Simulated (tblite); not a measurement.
Compound: C3H10BN.
Atom-mapped SMILES: `[CH3:1][CH2:2][CH2:3][BH:4][NH2:5]` (hydrogens: H6, H7, H8 on C1; H9, H10 on C2; H11, H12 on C3; H13 on B4; H14, H15 on N5)

Structure used (GFN2-xTB), in Å, numbered top down from 1:
```xyz
15
C3H10BN angstrom
C     -2.1673    0.3271    0.1682
C     -0.6780    0.3594    0.4966
C      0.1377   -0.5272   -0.4457
B      1.7088   -0.5714   -0.2024
N      2.3040    0.1480    0.8137
H     -2.3412    0.6756   -0.8482
H     -2.7294    0.9641    0.8489
H     -2.5536   -0.6870    0.2512
H     -0.5353    0.0245    1.5274
H     -0.3219    1.3906    0.4262
H     -0.2582   -1.5459   -0.3903
H     -0.0502   -0.2043   -1.4744
H      2.3943   -1.2268   -0.8954
H      1.7929    0.7350    1.4519
H      3.2930    0.1464    0.9984
```

Level: GFN2-xTB in tblite, geometry and Hessian alike; calculated harmonic values, unscaled, isolated species. The method is semi-empirical: single wavenumbers can be off by several per cent or more. Modes of hydrogen on boron can be 10 to 20 % off. One conformer, not necessarily the lowest.

Harmonic wavenumbers (cm⁻¹): 90.1, 120.3, 173.4, 235.0, 328.3, 478.6, 500.8, 620.4, 727.5, 812.6, 814.7, 864.6, 873.4, 974.4, 1016.0, 1083.6, 1093.7, 1131.7, 1235.5, 1272.3, 1282.9, 1356.5, 1380.5, 1415.9, 1486.1, 1501.5, 1507.6, 1509.7, 1550.1, 2597.6, 2938.3, 2955.4, 2963.3, 2968.5, 3019.5, 3023.3, 3029.8, 3483.0, 3517.3.

A = 13153, B = 2383, C = 2095 MHz; mass 71.091 u (most abundant isotopes); point group Cs, symmetry number 1.

Q: What is the zero-point energy?

A: Half the sum of the wavenumbers: 28967 cm⁻¹ = 82.82 kcal/mol.

Q: Give the ideal-gas entropy at 400 K and 1 bar in the rigid-rotor, harmonic-oscillator model (classical rotation).

A: Translation 40.19, rotation 26.87, vibration 22.14: S = 89.2 cal/(mol K).

Q: And Cp and H(400 K) − H(0)?

A: Cp = 33.99 cal/(mol K), of which vibrations give 26.04 (their classical limit is 39 R = 77.5); H(400 K) − H(0) = 8.07 kcal/mol without the zero-point energy, 4.89 from vibrations.

Q: Blend soft modes into free rotors: weight 1/[1 + (100 cm⁻¹/ν̃)⁴] for the oscillator and the rest for a rotor with moment μB/(μ + B), μ = h/(8π²ν), B = 10⁻⁴⁴ kg m². What vibrational entropy results?

A: 21.28 cal/(mol K) in place of 22.14, which changes −T·S at 400 K by +0.34 kcal/mol.

Q: What must be added to the electronic energy to get the Gibbs energy at 400 K and 1 bar?

A: ZPE + [H(400 K) − H(0)] − T·S = 82.82 + 8.07 − 35.68 = 55.21 kcal/mol.

Q: Which modes carry the vibrational entropy at 400 K?

A: 90.1 cm⁻¹: 4.23; 120.3 cm⁻¹: 3.67; 173.4 cm⁻¹: 2.96; 235.0 cm⁻¹: 2.38; 328.3 cm⁻¹: 1.77; 478.6 cm⁻¹: 1.14 cal/(mol K); the other 33 give 5.99 together.

Hindered rotation and anharmonicity are outside this model. Other conformers, if any are populated, would add a mixing term that is left out.

The GFN2-xTB harmonic vibrations run behind this (15 atoms in its input) took 0.47 s of wall time on one thread of Arm Neoverse N1. The host was shared with other jobs.
